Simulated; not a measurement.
All-electron atom: the dubnium ion Db+ in [Rn] 5f14 6d3 7s1 (not the ground configuration). All-electron calculation, Dirac Kohn-Sham, BLYP, spin-unpolarised, spherical densities, finite nucleus; open shells fill j = l - 1/2 first; Fermi nuclear charge, rms radius 5.96 fm (estimated from 0.836 A^(1/3) + 0.57 fm). Program: a radial shooting solver on a logarithmic mesh with Libxc functionals.

Normalised radial functions P(r) = r R(r) (large component), r in bohr:

```
   r/bohr * 6s1/2, o 7s1/2 (the largest magnitude, 1.1, reaches the edge; | marks zero, & curves that meet)
0.0006567                             |o*
  0.00107                             |o *
 0.001729                             |o *
 0.002794                             |o  *
 0.004552                             |o  *
 0.007356                             |o *
  0.01189                             &
  0.01937                         *  o|
   0.0313                       *   o |
  0.05058                             &
  0.08239                             |  o    *
   0.1332                             &
   0.2152                  *      o   |
   0.3505                             |   o      *
   0.5665                             |o   *
   0.9155  *                  o       |
    1.491           *                 |   o
     2.41                          *  |               o
    3.895                             *          o
    6.345                             * o
    10.25                             &
```

6s1/2: eigenvalue -89.460 eV, 5 radial nodes at r = 0.0118, 0.0507, 0.131, 0.286, 0.603 bohr, <r> = 1.11 bohr, 90 % of the charge inside 1.58 bohr. 7s1/2: eigenvalue -12.482 eV, 6 radial nodes at r = 0.0118, 0.0507, 0.131, 0.284, 0.587, 1.33 bohr, <r> = 2.98 bohr, 90 % of the charge inside 4.33 bohr.

Timing: the run behind this took 0.26 s on one thread of Intel Xeon Platinum 8375C. The host was shared with other jobs, which can slow a run.
